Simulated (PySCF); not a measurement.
Someone meant to run M06/STO-3G in PySCF on As (SMILES [As+]), charge +1, triplet.

The PySCF input:
```python
from pyscf import gto, scf, dft

mol = gto.Mole()
mol.atom = '''
    As    0.00000000    0.00000000    0.00000000
'''
mol.basis = 'sto-3g'
mol.charge = 1
mol.verbose = 4
mol.build()

mf = dft.UKS(mol)
mf.xc = 'm06'
mf.kernel()
mf.analyze()
```

Output, abridged:

```
PySCF version 2.14.0

[INPUT] verbose = 4
[INPUT] num. atoms = 1
[INPUT] num. electrons = 32
[INPUT] charge = 1
[INPUT] spin (= nelec alpha-beta = 2S) = 0
[INPUT] symmetry False subgroup None
[INPUT] Mole.unit = angstrom
[INPUT] Symbol           X                Y                Z      unit          X                Y                Z       unit  Magmom
[...]
nuclear repulsion = 0
number of shells = 8
number of NR pGTOs = 54
number of NR cGTOs = 18
basis = sto-3g
ecp = {}

******** <class 'pyscf.dft.uks.UKS'> ********
method = UKS
initial guess = minao
damping factor = 0
level_shift factor = 0
DIIS = <class 'pyscf.scf.diis.CDIIS'>
diis_start_cycle = 1
diis_space = 8
diis_damp = 0
SCF conv_tol = 1e-09
SCF conv_tol_grad = None
SCF max_cycles = 50
direct_scf = True
direct_scf_tol = 1e-13
number electrons alpha = 16  beta = 16
XC library pyscf.dft.libxc version 7.1.2
    S. Lehtola, C. Steigemann, M. J. T. Oliveira, and M. A. L. Marques,  SoftwareX 7, 1–5 (2018)
XC functionals = m06
    Y. Zhao and D. G. Truhlar,  Theor. Chem. Acc. 120, 215 (2008)
    Y. Zhao and D. G. Truhlar,  Theor. Chem. Acc. 120, 215 (2008)
radial grids:
    Treutler-Ahlrichs [JCP 102, 346 (1995); DOI:10.1063/1.469408] (M4) radial grids

becke partition: Becke, JCP 88, 2547 (1988); DOI:10.1063/1.454033
pruning grids: <function nwchem_prune>
grids dens level: 3
symmetrized grids: False
atomic radii adjust function: <function treutler_atomic_radii_adjust>
small_rho_cutoff = 0
Set gradient conv threshold to 3.16228e-05
tot grids = 20424
init E= -2207.57057939813

cycle= 1 E= -2210.15476148263  delta_E= -2.58  |g|= 0.107  |ddm|= 1.38
cycle= 2 E= -2210.16177407535  delta_E= -0.00701  |g|= 0.0101  |ddm|= 0.247
cycle= 3 E= -2210.16284966863  delta_E= -0.00108  |g|= 0.00458  |ddm|= 0.119
cycle= 4 E= -2210.16311695964  delta_E= -0.000267  |g|= 3.01e-05  |ddm|= 0.0953
cycle= 5 E= -2210.16311696608  delta_E= -6.45e-09  |g|= 7.05e-07  |ddm|= 0.000473
cycle= 6 E= -2210.16311696609  delta_E= -5.46e-12  |g|= 2.92e-08  |ddm|= 1.18e-05
Extra cycle  E= -2210.16311696609  delta_E= 4.55e-13  |g|= 2.89e-08  |ddm|= 4.47e-07
converged SCF energy = -2210.16311696609  <S^2> = 1  2S+1 = 2.236068
**** SCF Summaries ****
Total Energy =                       -2210.163116966088637
Nuclear Repulsion Energy =               0.000000000000000
One-electron Energy =                -3085.403442792773603
Two-electron Energy =                  875.240325826685080
Two-electron Coulomb Energy =          958.694806514862762
DFT Exchange-Correlation Energy =      -83.454480688177725
**** MO energy ****
                             alpha | beta                alpha | beta
[...]
To work with the spin densities directly, `use mulliken_meta_spin()` only printing them here.

 ** Mulliken spin pop alpha/beta on meta-lowdin orthogonal AOs **
 ** Mulliken Spin Density (per AO)  **
spin_pop of  0 As 1s        0.00000
spin_pop of  0 As 2s       -0.00000
spin_pop of  0 As 3s       -0.00000
spin_pop of  0 As 4s       -0.00000
spin_pop of  0 As 2px       0.00000
spin_pop of  0 As 2py      -0.00000
spin_pop of  0 As 2pz       0.00000
spin_pop of  0 As 3px       0.00010
spin_pop of  0 As 3py      -0.00024
spin_pop of  0 As 3pz       0.00014
spin_pop of  0 As 4px       0.12369
spin_pop of  0 As 4py      -0.29366
spin_pop of  0 As 4pz       0.16997
spin_pop of  0 As 3dxy      0.00000
spin_pop of  0 As 3dyz      0.00000
spin_pop of  0 As 3dz^2    -0.00000
spin_pop of  0 As 3dxz      0.00000
spin_pop of  0 As 3dx2-y2   -0.00000
 ** Mulliken Spin Density (per atom)  **
spin density of  0 As =     -0.00000
 ** Mulliken pop alpha/beta on meta-lowdin orthogonal AOs **
 ** Mulliken pop       alpha | beta **
[...]
In total            16.00000 | 16.00000
 ** Mulliken atomic charges   ( Nelec_alpha | Nelec_beta ) **
charge of  0As =      1.00000  (    16.00000     16.00000 )

WARN: System has nonzero charge 1; the dipole moment is origin-dependent.
Location of origin: [0. 0. 0.]

Dipole moment(X, Y, Z, Debye): -0.00000,  0.00000,  0.00000
```

Problem. Why isn't this the intended calculation, and what should change?

Solution. spin was left out for an open shell. The run ends without an error, but with the wrong result: -2210.16312 Eh against -2210.18029 Eh for the correct input (10.78 kcal/mol). Signs: electrons (alpha, beta) 16, 16 in place of 17, 15; <S^2> 1.00 in place of 2.00. Mend: spin=2.
```diff
 mol.charge = 1
+mol.spin = 2
 mol.build()
```
